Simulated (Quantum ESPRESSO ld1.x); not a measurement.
Results of a calculation; reference values are marked as such.
Rn LXI, configuration [Ar] 3d8.

Code: ld1.x of Quantum ESPRESSO 7.5. Model: scalar-relativistic Kohn-Sham, LDA (Slater exchange, Perdew-Wang correlation), spin-polarised, spherical densities, point nucleus; open shells are filled with parallel spins first.

Energy parts (Ry):
part                      energy
total                 -40573.790
kinetic                47370.204
electron-nucleus      -93375.961
Hartree                 5951.693
exchange-correlation    -519.726

Orbitals (lengths in bohr, moments of r in powers of bohr; <r^-3> diverges for s and p1/2; r(max) is where P^2 peaks):
| orbital | occ. | eigenvalue (Ry) | <r^-3> | <r^2> | <r> | r(max) |
|---|---|---|---|---|---|---|
| 1s up | 1 | -7532.31 | - | 0.0003150 | 0.01504 | 0.009122 |
| 1s down | 1 | -7532.28 | - | 0.0003150 | 0.01504 | 0.009122 |
| 2s up | 1 | -1600.27 | - | 0.004719 | 0.06305 | 0.05334 |
| 2s down | 1 | -1599.51 | - | 0.004717 | 0.06304 | 0.05333 |
| 2p up | 3 | -1400.33 | 36110 | 0.004082 | 0.05777 | 0.04481 |
| 2p down | 3 | -1399.68 | 36140 | 0.004079 | 0.05775 | 0.04480 |
| 3s up | 1 | -583.833 | - | 0.02873 | 0.1586 | 0.1483 |
| 3s down | 1 | -582.965 | - | 0.02876 | 0.1587 | 0.1484 |
| 3p up | 3 | -526.537 | 9206 | 0.02958 | 0.1599 | 0.1487 |
| 3p down | 3 | -525.686 | 9186 | 0.02962 | 0.1600 | 0.1487 |
| 3d up | 5 | -476.093 | 1095 | 0.02389 | 0.1436 | 0.1201 |
| 3d down | 3 | -475.054 | 1094 | 0.02394 | 0.1437 | 0.1201 |

The highest occupied level is 3d down at -6463.4 eV. Spin moment in Bohr magnetons: 2. Summed over all electrons, <r^2> = 0.4609 bohr^2, which gives a Langevin (diamagnetic) susceptibility term of -0.365 x 10^-6 cm^3/mol. The density falls to 0.001 e/bohr^3 at r = 0.54 bohr. For comparison, the ionisation energy in NIST's Atomic Spectra Database is 6476 eV (theoretical). In exact Kohn-Sham theory the highest level is minus the ionisation energy, but local and semilocal functionals leave it too shallow, through self-interaction and a potential that decays too fast; potentials with the right tail come closer.

Beside tabulated values, note that scalar-relativistic runs lack spin-orbit coupling.

Run time: the run behind this took 0.66 s (wall time) on one thread (processor not recorded).
